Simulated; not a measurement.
The numbers below are computed, except where a source is named.
Numerical settings for the plutonium ion Pu+, [Rn] 5f6 7s1. Level of theory: scalar-relativistic Kohn-Sham, PBE, spin-polarised, spherical densities, point nucleus; open shells are filled with parallel spins first (spin-orbit coupling, left out, can overturn this in heavy ions) (a radial shooting solver on a logarithmic mesh with Libxc functionals). The defaults (mesh step 0.008 in ln r, mesh end at 40 bohr or more with all orbitals vanishing there, Anderson mixing 0.5 over 9 steps, residual threshold near 1e-9 with the energy settled to 1e-9 hartree or 1e-11 of itself, here a cap of 58 iterations) give E = -29571.007 hartree and 5f at -9.153 eV in 15 iterations. Run on one thread of a shared host, so times are rough (Arm Neoverse V1): 0.41 s of CPU time, 0.41 s wall, 15 iterations on 2686 mesh points. Changes against that run (0 stands for a change within the tolerance of the run):

| setting | iterations | converged | E (mhartree) | e(5f) (meV) | CPU (s) |
|---|---|---|---|---|---|
| mesh step in ln r 0.02 | 15 | yes | +0.00169 | 0 | 0.18 |
| mesh step in ln r 0.08 | 2 | no | diverged | - | 0.04 |
| mesh step in ln r 0.005 | 15 | yes | 0 | 0 | 0.63 |
| residual threshold 0.1 | 11 | yes | 0 | +0.417 | 0.33 |
| residual threshold 1e-16 | 58 | no | 0 | 0 | 0.7 |
| mixing 1.5 | 15 | yes | 0 | 0 | 0.4 |
| linear mixing, mixing 0.8 | 58 | no | +1.57e+04 | +7.56e+03 | 2.3 |
| linear mixing, mixing 0.5 | 30 | yes | 0 | 0 | 0.64 |
| mixing history 20 | 22 | yes | 0 | 0 | 0.51 |
| iteration cap 8 | 8 | no | +0.013 | +0.289 | 0.25 |

No run marked as converged misses the energy by more than 1 mhartree. A mesh that ends early acts as a hard wall.
